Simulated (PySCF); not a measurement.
Calculation: ωB97X-D3(BJ)/def2-TZVP // PBE0-D3(BJ)/def2-SVP (PySCF 2.14.0). Isolated molecules, 0 K electronic values unless said otherwise. One relaxed conformer stands for a flexible species; it need not be the lowest. Excitations are Tamm–Dancoff values on a coarser integration grid. The basis has no diffuse functions, so Rydberg states are missing or too high.

Reference species (SMILES): `c1c(cc(c2-c(c1)ccc2)B)O` (neutral, multiplicity 1).

* **S1–T1 gap (TDA)**: 0.47 eV
* **S1 excitation (TDA)**: 2.24 eV
* **T1 excitation (TDA)**: 1.78 eV

Changed species: `Bc1ccc2ccc(O)ccc1-2`.

Question: Predict the effect on the S1–T1 gap (TDA), S1 excitation (TDA) and T1 excitation (TDA).

Answer: the S1–T1 gap (TDA) rises by 0.07 eV, to 0.54 eV; the S1 excitation (TDA) increases by 0.77 eV, to 3.01 eV; the T1 excitation (TDA) goes up by 0.69 eV, to 2.47 eV.
